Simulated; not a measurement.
All-electron atom: neutral mendelevium in [Rn] 5f13 7s1 7d1 (not the ground configuration). All-electron calculation, Dirac Kohn-Sham, PBE, spin-unpolarised, spherical densities, finite nucleus; open shells fill j = l - 1/2 first; Fermi nuclear charge, rms radius 5.89 fm (estimated from 0.836 A^(1/3) + 0.57 fm). Program: a radial shooting solver on a logarithmic mesh with Libxc functionals.

Normalised radial functions P(r) = r R(r) (large component), r in bohr:

r,6p3/2
0.001729,0.0044
0.002078,0.0061
0.002478,0.0083
0.002955,0.0112
0.003552,0.0153
0.004236,0.0205
0.005091,0.0276
0.006071,0.0363
0.007239,0.0473
0.008702,0.0615
0.01038,0.0778
0.01237,0.0966
0.01487,0.1179
0.01774,0.1383
0.02115,0.1559
0.02542,0.1669
0.03031,0.1649
0.03614,0.1448
0.04345,0.0994
0.05181,0.0315
0.06178,-0.0546
0.07426,-0.1472
0.08855,-0.2125
0.1056,-0.2251
0.1269,-0.1584
0.1513,-0.0206
0.1819,0.1586
0.2169,0.2901
0.2587,0.3065
0.3109,0.1618
0.3708,-0.0912
0.4421,-0.3442
0.5314,-0.4650
0.6337,-0.3587
0.7556,-0.0562
0.9083,0.3501
1.083,0.6860
1.291,0.8763
1.552,0.8938
1.851,0.7727
2.207,0.5813
2.653,0.3741
3.164,0.2129
3.773,0.1038
4.535,0.0404
5.407,0.0133
6.5,0.0032
7.751,0.0006
9.242,0.0001
11.11,0.0000
13.25,0.0000
15.8,0.0000
18.99,0.0000
22.64,0.0000
27,0.0000
32.45,0.0000
38.7,0.0000

6p3/2: eigenvalue -26.223 eV, 4 radial nodes at r = 0.0554, 0.155, 0.350, 0.776 bohr, <r> = 1.67 bohr, 90 % of the charge inside 2.44 bohr.

Timing: the run behind this took 0.26 s of wall time on one thread (processor not recorded).
